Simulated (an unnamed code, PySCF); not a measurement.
Reaction R1 + R2 → P1, each structure at its B3LYP-D3(BJ)/def2-TZVP stationary point, reached from a drawn start (curvature not checked).
R1: C6H6 (SMILES c1ccccc1), charge 0, multiplicity 1.
R2, H2O (SMILES O) (charge 0, multiplicity 1):
```xyz
3

O      0.00000     0.00000     0.38961
H      0.00000     0.76499    -0.19486
H      0.00000    -0.76499    -0.19486
```
P1, C6H8O (SMILES O.c1ccccc1) (charge 0, multiplicity 1):
```xyz
15

C     -1.2840     0.5363    -0.5745
C     -0.1772     1.3791    -0.5755
C      1.1068     0.8428    -0.5746
C      1.2840    -0.5363    -0.5745
C      0.1772    -1.3791    -0.5755
C     -1.1068    -0.8428    -0.5746
H     -2.2824     0.9538    -0.5695
H     -0.3151     2.4529    -0.5776
H      1.9676     1.4988    -0.5721
H      2.2824    -0.9538    -0.5695
H      0.3151    -2.4529    -0.5776
H     -1.9676    -1.4988    -0.5721
O      0.0000     0.0000     2.6952
H     -0.0539    -0.7533     2.0964
H      0.0539     0.7533     2.0964
```

P less R. No zero-point or thermal terms. One arrangement of each flexible species, with no search for the lowest. No counterpoise correction.

Correlated levels freeze the cores. CBS(a, b) extrapolates the correlation energy as X⁻³ and adds the Hartree–Fock energy of set b.

Codes used: unnamed code (Gaussian orbitals); PySCF for the D3/D4 terms. Each number belongs to the level named beside it.

PBE/def2-TZVPPD gives -76.3 meV for the reaction energy.

Problem. Predict the shift from PBE, with its sign, for: PBE-D3(BJ)/def2-TZVPPD, r2SCAN/def2-TZVPPD, PBE0/def2-TZVPPD, wB97M-V/def2-TZVPPD, B2PLYP/def2-TZVPPD, MP2/CBS(aug-cc-pVTZ, aug-cc-pVQZ), MP2/CBS(aug-cc-pVTZ, aug-cc-pVQZ) + ΔCCSD(T)/aug-cc-pVDZ.

Solution. PBE-D3(BJ)/def2-TZVPPD -72.9; r2SCAN/def2-TZVPPD -56.3; PBE0/def2-TZVPPD -5.2; wB97M-V/def2-TZVPPD -67.6; B2PLYP/def2-TZVPPD -8.8; MP2/CBS(aug-cc-pVTZ, aug-cc-pVQZ) -76.0; MP2/CBS(aug-cc-pVTZ, aug-cc-pVQZ) + ΔCCSD(T)/aug-cc-pVDZ -70.2 meV. 0 of 7 lie above PBE; the widest gap is to MP2/CBS(aug-cc-pVTZ, aug-cc-pVQZ).

The unnamed code is an electronic-structure program.
